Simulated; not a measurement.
Results of a calculation; reference values are marked as such.
Ta44+, 29 electrons, occupied as [Ar] 3d9.5 4s1.5 (fractional occupations, a model configuration).

Code: a radial shooting solver on a logarithmic mesh with Libxc functionals. Model: Dirac Kohn-Sham, PBE, spin-unpolarised, spherical densities, point nucleus; open shells fill j = l - 1/2 first.

Energy parts (Ry):
total: -28568.3266
kinetic: 32358.6384
electron-nucleus: -65966.1022
Hartree: 5507.8483
exchange-correlation: -468.7112

Orbitals (lengths in bohr, moments of r in powers of bohr; <r^-3> diverges for s and p1/2; r(max) is where P^2 peaks):
| orbital | occ. | eigenvalue (Ry) | r(max) | <r^-3> | <r> | <r^4> |
|---|---|---|---|---|---|---|
| 1s1/2 | 2 | -5108.854 | 0.01167 | - | 0.01866 | 6.199e-07 |
| 2s1/2 | 2 | -1009.728 | 0.06696 | - | 0.07816 | 0.00009229 |
| 2p1/2 | 2 | -972.8278 | 0.04986 | - | 0.06471 | 0.00005566 |
| 2p3/2 | 4 | -878.9957 | 0.05657 | 15650 | 0.07250 | 0.00007998 |
| 3s1/2 | 2 | -346.1619 | 0.1868 | - | 0.2001 | 0.003132 |
| 3p1/2 | 2 | -330.1910 | 0.1747 | - | 0.1897 | 0.002733 |
| 3p3/2 | 4 | -308.9698 | 0.1880 | 3715 | 0.2031 | 0.003509 |
| 3d3/2 | 4 | -282.8329 | 0.1467 | 644.7 | 0.1769 | 0.002296 |
| 3d5/2 | 5.5 | -278.1213 | 0.1504 | 551.7 | 0.1811 | 0.002476 |
| 4s1/2 | 1.5 | -169.3991 | 0.3938 | - | 0.3969 | 0.04346 |
| 4p1/2 | 0 | -162.5847 | 0.3885 | - | 0.3924 | 0.04284 |
| 4p3/2 | 0 | -155.4109 | 0.4089 | 1286 | 0.4112 | 0.05125 |
| 5s1/2 | 0 | -100.6920 | 0.6883 | - | 0.6608 | 0.3191 |

The highest occupied level is 4s1/2 at -2304.8 eV. The density falls to 0.001 e/bohr^3 at r = 0.91 bohr. Summed over all electrons, <r^2> = 1.039 bohr^2, which gives a Langevin (diamagnetic) susceptibility term of -0.823 x 10^-6 cm^3/mol.

Time and hardware: the calculation behind this needed 0.09 s (wall time) on one thread (processor not recorded).
